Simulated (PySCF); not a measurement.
C$_{4}$H$_{9}$O$_{3}$Si, charge -1, singlet, geometry from GFN2-xTB (a state made from the parent by changing its charge) (in this run its highest filled SCF level lies above zero, so its values depend strongly on the basis, on diffuse functions most of all); PySCF with HF/STO-3G.

Here is a job for PySCF.
```python
from pyscf import gto, scf

mol = gto.M(
    atom='''
C    -1.09221404    2.40855276   -0.02645968
C    -0.15301697    1.59994404    0.43021287
Si    0.13703008   -0.19689365   -0.18910037
O     0.26102181   -0.36262006   -1.71574828
O    -1.05818605   -1.07208823    0.60135141
C    -2.31745515   -0.93698340    0.07599278
O     1.42088682   -0.72376789    0.75464765
C     2.66161359   -0.38939650    0.27825181
H    -1.25678045    3.41863791    0.34415159
H    -1.75236579    2.09878020   -0.82256150
H     0.48734008    1.98220659    1.22392089
H    -2.30756729   -1.05522346   -1.01307164
H    -2.97863322   -1.69472181    0.51391222
H    -2.73345136    0.05790872    0.29257932
H     3.42727571   -0.95585972    0.82254921
H     2.86559691    0.68471595    0.40783614
H     2.74681877   -0.60482528   -0.79190415
''',
    basis='sto-3g',
    charge=-1,
    verbose=4,
)

mf = scf.RHF(mol)
mf.kernel()
mf.analyze()
```

It wrote (shortened):

```
PySCF version 2.14.0

[INPUT] verbose = 4
[INPUT] num. atoms = 17
[INPUT] num. electrons = 72
[INPUT] charge = -1
[INPUT] spin (= nelec alpha-beta = 2S) = 0
[INPUT] symmetry False subgroup None
[INPUT] Mole.unit = angstrom
[INPUT] Symbol           X                Y                Z      unit          X                Y                Z       unit  Magmom
[INPUT]  1 C     -1.092214040000   2.408552760000  -0.026459680000 AA   -2.063985405005   4.551505072965  -0.050001548544 Bohr   0.0
[INPUT]  2 C     -0.153016970000   1.599944040000   0.430212870000 AA   -0.289160165711   3.023456050230   0.812984499563 Bohr   0.0
[INPUT]  3 Si     0.137030080000  -0.196893650000  -0.189100370000 AA    0.258949322027  -0.372075074166  -0.357347909354 Bohr   0.0
[INPUT]  4 O      0.261021810000  -0.362620060000  -1.715748280000 AA    0.493259733438  -0.685252600673  -3.242294347894 Bohr   0.0
[INPUT]  5 O     -1.058186050000  -1.072088230000   0.601351410000 AA   -1.999681823335  -2.025953136070   1.136389469521 Bohr   0.0
[INPUT]  6 C     -2.317455150000  -0.936983400000   0.075992780000 AA   -4.379355539463  -1.770642009264   0.143605541644 Bohr   0.0
[INPUT]  7 O      1.420886820000  -0.723767890000   0.754647650000 AA    2.685086943804  -1.367723089854   1.426077379047 Bohr   0.0
[INPUT]  8 C      2.661613590000  -0.389396500000   0.278251810000 AA    5.029720734520  -0.735852738864   0.525819714565 Bohr   0.0
[INPUT]  9 H     -1.256780450000   3.418637910000   0.344151590000 AA   -2.374970849208   6.460289368956   0.650352250434 Bohr   0.0
[INPUT] 10 H     -1.752365790000   2.098780200000  -0.822561500000 AA   -3.311491413157   3.966119773660  -1.554415955611 Bohr   0.0
[INPUT] 11 H      0.487340080000   1.982206590000   1.223920890000 AA    0.920939280724   3.745827577408   2.312875280234 Bohr   0.0
[INPUT] 12 H     -2.307567290000  -1.055223460000  -1.013071640000 AA   -4.360670192105  -1.994083339616  -1.914427944164 Bohr   0.0
[INPUT] 13 H     -2.978633220000  -1.694721810000   0.513912220000 AA   -5.628801011331  -3.202560078227   0.971153347867 Bohr   0.0
[INPUT] 14 H     -2.733451360000   0.057908720000   0.292579320000 AA   -5.165474445220   0.109431621024   0.552894784511 Bohr   0.0
[INPUT] 15 H      3.427275710000  -0.955859720000   0.822549210000 AA    6.476612445274  -1.806313084303   1.554392730877 Bohr   0.0
[INPUT] 16 H      2.865596910000   0.684715950000   0.407836140000 AA    5.415193343300   1.293925618621   0.770698608300 Bohr   0.0
[INPUT] 17 H      2.746818770000  -0.604825280000  -0.791904150000 AA    5.190735189115  -1.142954132413  -1.496481960406 Bohr   0.0

nuclear repulsion = 484.588438727276
number of shells = 35
number of NR pGTOs = 159
number of NR cGTOs = 53
basis = sto-3g
ecp = {}

******** <class 'pyscf.scf.hf.RHF'> ********
method = RHF
initial guess = minao
damping factor = 0
level_shift factor = 0
DIIS = <class 'pyscf.scf.diis.CDIIS'>
diis_start_cycle = 1
diis_space = 8
diis_damp = 0
SCF conv_tol = 1e-09
SCF conv_tol_grad = None
SCF max_cycles = 50
direct_scf = True
direct_scf_tol = 1e-13
Set gradient conv threshold to 3.16228e-05
Initial guess from minao.
init E= -663.252372372349
  HOMO = -0.28847499005108  LUMO = 0.103937234538527  gap/eV = 10.67808
cycle= 1 E= -661.524064550269  delta_E= 1.73  |g|= 0.815  |ddm|= 5.15
  HOMO = 0.255561746017606  LUMO = 0.475548971942543  gap/eV = 5.98616
cycle= 2 E= -661.786684593892  delta_E= -0.263  |g|= 0.291  |ddm|= 1.81
  HOMO = 0.0308085120978876  LUMO = 0.519571585414271  gap/eV = 13.29992
cycle= 3 E= -661.815693588092  delta_E= -0.029  |g|= 0.0819  |ddm|= 0.529
  HOMO = 0.0369557398631417  LUMO = 0.506259095640754  gap/eV = 12.77039
cycle= 4 E= -661.818502624366  delta_E= -0.00281  |g|= 0.0279  |ddm|= 0.169
  HOMO = 0.0240733138765372  LUMO = 0.506942882282791  gap/eV = 13.13955
cycle= 5 E= -661.818977174051  delta_E= -0.000475  |g|= 0.00893  |ddm|= 0.0641
  HOMO = 0.0239992165180116  LUMO = 0.507807074482928  gap/eV = 13.16508
cycle= 6 E= -661.819032535393  delta_E= -5.54e-05  |g|= 0.0029  |ddm|= 0.0268
  HOMO = 0.024423022515291  LUMO = 0.508025614654187  gap/eV = 13.15950
cycle= 7 E= -661.81903959431  delta_E= -7.06e-06  |g|= 0.000971  |ddm|= 0.00991
  HOMO = 0.0239444299432749  LUMO = 0.507864919015884  gap/eV = 13.16815
cycle= 8 E= -661.819040276739  delta_E= -6.82e-07  |g|= 0.000183  |ddm|= 0.00341
  HOMO = 0.0239338790308017  LUMO = 0.507901174513272  gap/eV = 13.16942
cycle= 9 E= -661.819040305391  delta_E= -2.87e-08  |g|= 3.77e-05  |ddm|= 0.00068
  HOMO = 0.0239478499708152  LUMO = 0.507905115832544  gap/eV = 13.16915
cycle= 10 E= -661.819040306576  delta_E= -1.18e-09  |g|= 1.03e-05  |ddm|= 0.000127
  HOMO = 0.0239522111450092  LUMO = 0.507906945825343  gap/eV = 13.16908
cycle= 11 E= -661.819040306679  delta_E= -1.03e-10  |g|= 3.11e-06  |ddm|= 3.58e-05
  HOMO = 0.0239517486786895  LUMO = 0.507907609700241  gap/eV = 13.16911
Extra cycle  E= -661.819040306687  delta_E= -7.96e-12  |g|= 1.63e-06  |ddm|= 8.03e-06
converged SCF energy = -661.819040306687
**** SCF Summaries ****
Total Energy =                        -661.819040306686588
Nuclear Repulsion Energy =             484.588438727275729
One-electron Energy =                -1897.671668404340835
Two-electron Energy =                  751.264189370378631
Two-electron Coulomb Energy =          821.553063512862650
DFT Exchange-Correlation Energy =      -70.288874142484019
HOMO-LUMO gap [eV] =                    13.169109750898913
**** MO energy ****
MO #1   energy= -67.7755429619136  occ= 2
MO #2   energy= -19.9530011562053  occ= 2
MO #3   energy= -19.9524138752556  occ= 2
MO #4   energy= -19.6811693788361  occ= 2
MO #5   energy= -10.9103688404129  occ= 2
MO #6   energy= -10.9079944995509  occ= 2
MO #7   energy= -10.815140587241   occ= 2
MO #8   energy= -10.7704111479607  occ= 2
MO #9   energy= -5.75847098487866  occ= 2
MO #10  energy= -3.78467763853279  occ= 2
MO #11  energy= -3.78398168181726  occ= 2
MO #12  energy= -3.7826737754276   occ= 2
MO #13  energy= -1.07621184664122  occ= 2
MO #14  energy= -1.05333929444336  occ= 2
MO #15  energy= -0.833277488096862 occ= 2
MO #16  energy= -0.787406128216097 occ= 2
MO #17  energy= -0.700953132423633 occ= 2
MO #18  energy= -0.680577926920075 occ= 2
MO #19  energy= -0.550784578288265 occ= 2
MO #20  energy= -0.44403469398831  occ= 2
MO #21  energy= -0.418135158692005 occ= 2
MO #22  energy= -0.4061967684367   occ= 2
MO #23  energy= -0.400721869355488 occ= 2
MO #24  energy= -0.389973197962264 occ= 2
MO #25  energy= -0.370691217288199 occ= 2
MO #26  energy= -0.32268399124437  occ= 2
MO #27  energy= -0.280871209231985 occ= 2
MO #28  energy= -0.254623989618933 occ= 2
MO #29  energy= -0.182529354440776 occ= 2
MO #30  energy= -0.175255080560805 occ= 2
MO #31  energy= -0.141905722578051 occ= 2
MO #32  energy= -0.122211498178387 occ= 2
MO #33  energy= -0.115272098273566 occ= 2
MO #34  energy= -0.0330765242143189 occ= 2
MO #35  energy= 0.0209838236595339 occ= 2
MO #36  energy= 0.0239517486786895 occ= 2
MO #37  energy= 0.507907609700241  occ= 0
MO #38  energy= 0.708746927564747  occ= 0
MO #39  energy= 0.760554233172654  occ= 0
MO #40  energy= 0.770923089756651  occ= 0
MO #41  energy= 0.832425739205116  occ= 0
MO #42  energy= 0.854780090839678  occ= 0
MO #43  energy= 0.86092422676491   occ= 0
MO #44  energy= 0.864068370402073  occ= 0
 ** Mulliken pop on meta-lowdin orthogonal AOs  **
 ** Mulliken pop  **
 ** Mulliken atomic charges  **
charge of    0C =     -0.14178
charge of    1C =     -0.22289
charge of    2Si =      0.87095
charge of    3O =     -0.68389
charge of    4O =     -0.39260
charge of    5C =     -0.00944
charge of    6O =     -0.39445
charge of    7C =     -0.00779
charge of    8H =     -0.01065
charge of    9H =      0.00500
charge of   10H =     -0.00866
charge of   11H =      0.00779
charge of   12H =     -0.00450
charge of   13H =     -0.00351
charge of   14H =     -0.00441
charge of   15H =     -0.01011
charge of   16H =      0.01096

WARN: System has nonzero charge -1; the dipole moment is origin-dependent.
Location of origin: [0. 0. 0.]

Dipole moment(X, Y, Z, Debye): -0.29649,  1.19989,  1.96829
```
